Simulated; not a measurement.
Reactions of CH5ClFNSi, SMILES `N[SiH](F)CCl`.

Computed with an electronic-structure code on PBE0-D4/def2-TZVP structures; ΔE is electronic, products minus reactants. CCSD(T)/CBS adds triple-zeta CCSD(T) − MP2 to the extrapolated MP2 energy (def2 sets, frozen cores). This one scheme is used for every species, atoms too. Functionals use def2-TZVPP. Open shells (•) are unrestricted, without spin–orbit coupling. Spin–orbit coupling would lower the free atoms: a little for C, Cl, F, Si. def2 core potentials past Kr. Bonds to Br, Sb are less sure, by a few kJ/mol each and by 10 to 20 or more in all where they break to atoms, as the def2 sets lack core-valence functions. Scalar relativity is left out up to krypton. One conformer a species, not always the lowest.

| reaction | CCSD(T)/CBS(def2) (eV) |
| --- | --- |
| `N[SiH](F)CCl` + `O=CBBr` → `N[SiH](C=O)CCl` + `FBBr` | 0.19 |
| `N[SiH](F)CCl` + HCl → `N[SiH](Cl)CCl` + H–F | 0.40 |
| `N[SiH](F)CCl` + `[OH][SbH2]` → `N[SiH](F)[O][SbH2]` + `CCl` | -1.44 |
| `N[SiH](F)CCl` → `CCl` + `N[Si]F` | 1.36 |
| `N[SiH](F)CCl` + `CBOCC` → `CBO[SiH](N)F` + `CCCCl` | -1.67 |
| `N[SiH](F)CCl` + H₂S → `N[SiH](S)CCl` + H–F | ? |
| `N[SiH](F)CCl` → C• + Cl• + F• + 5 H• + N• + Si• | ? |

Q: Fill in the missing values. (An estimate is asked.)

A: The calculation gave: `N[SiH](F)CCl` + H₂S → `N[SiH](S)CCl` + H–F: +0.82 eV; `N[SiH](F)CCl` → C• + Cl• + F• + 5 H• + N• + Si•: +37.51 eV.

Largest T1 diagnostic: 0.014, for `[OH][SbH2]`.

Wall times of runs on species here (2 to 14 atoms): PBE0-D4/def2-TZVPP single point (16 runs), 0.15 to 8.5 s each on 2 to 4 threads, plus one NVIDIA H100 GPU for 2 of the runs; PBE0-D4/def2-TZVP vibrational analysis (12 runs), 1.2 s to 5 min each on 2 to 4 threads. They ran on various AMD EPYC and Arm Neoverse processors (where recorded). Some hosts and some GPUs were shared, so the times are rough. The program was a development build.
